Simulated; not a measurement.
Reactions of C₃H₉GaO (`CC(C)[O][GaH2]`).

Computed with an electronic-structure code on PBE0-D4/def2-TZVP structures; ΔE is electronic, products minus reactants. CCSD(T)/CBS is the MP2 limit (def2-TZVPP, def2-QZVPP) plus CCSD(T) − MP2 in def2-TZVPP, frozen cores. This one scheme is used for every species. DFT in def2-TZVPP. Open shells (•) are unrestricted, without spin–orbit coupling. For Ga outer-core shells are correlated without core-valence functions, which leaves a few kJ/mol of doubt a bond. Scalar relativity is left out up to krypton. Each species was taken in one conformer, which may not be the lowest. Close contacts that the SMILES don't draw, and that count in the energies: Ga···O 2.24 Å in `O[SiH2][CH2][GaH2]`.

```
                                                                           reaction  MP2/CBS(def2) (eV)  PBE0-D4 (eV)
                            `CC(C)[O][GaH2]` + `CC(N)S` → `CSC(C)N` + `CC[O][GaH2]`                0.10          0.07
    `CC(C)[O][GaH2]` + `O[SiH2]C[SiH2]Cl` → `O[SiH2][CH2][GaH2]` + `CC(C)O[SiH2]Cl`               -0.62         -0.55
              `CC(C)[O][GaH2]` + `[BH2][Zn][SiH3]` → `[SiH3][Zn][GaH2]` + `BOC(C)C`               -1.56         -1.68
                                        `CC(C)[O][GaH2]` + H₂ → `CC[O][GaH2]` + CH₄               -0.45         -0.54
                         `CC(C)[O][GaH2]` + `CCCCC` → `CCCC(C)C(C)C` + `[OH][GaH2]`               -0.49         -0.34
`CC(C)[O][GaH2]` + `C[SiH](C)[NH][AlH2]` → `C[SiH](C)[NH][GaH2]` + `CC(C)[O][AlH2]`               -0.31         -0.28
        `CC(C)[O][GaH2]` + `C=C[SiH2]O[SiH3]` → `[SiH3]O[SiH2][GaH2]` + `C=COC(C)C`                1.26          0.93
                                         `CC(C)[O][GaH2]` → `[GaH2]`• + `CC(C)[O]`•                4.99          4.12
              `CC(C)[O][GaH2]` + `F[SiH]1BC1` → `C[C@H]1B[Si@@H]1F` + `CC[O][GaH2]`                0.34          0.27
                         `CC(C)[O][GaH2]` + `CC(O)Cl` → `CC(C)[O][GaH][Cl]` + `CCO`               -1.74         -1.66
```

Question: Give the CCSD(T)/CBS values in the same order. (Estimate.)

Answer: Computed: 0.13, -0.60, -1.58, -0.49, -0.40, -0.30, 1.18, 4.57, 0.33, -1.70 eV.

Largest T1 diagnostic: 0.017, for `CC(C)[O]`•.

Wall-clock times of runs on species here (2 to 26 atoms): PBE0-D4/def2-TZVPP single point (28 runs), 0.05 to 14 s each on 2 to 6 threads, plus one NVIDIA H100 GPU for 6 of the runs; MP2/def2-QZVPP single point (22 runs), 4.2 s to 1.7 min each on 2 to 6 threads, plus one NVIDIA H100 GPU for 7 of the runs; PBE0-D4/def2-TZVP relaxation (28 runs), 0.15 s to 6.4 min each on 2 to 6 threads, plus one NVIDIA H100 GPU for 7 of the runs; PBE0-D4/def2-TZVP vibrational analysis (19 runs), 0.15 s to 12 min each on 2 to 4 threads, plus one NVIDIA H100 GPU for 3 of the runs. They ran on various AMD EPYC, Arm Neoverse and Intel Xeon processors (where recorded). Some hosts and some GPUs were shared, and the program was a development build.
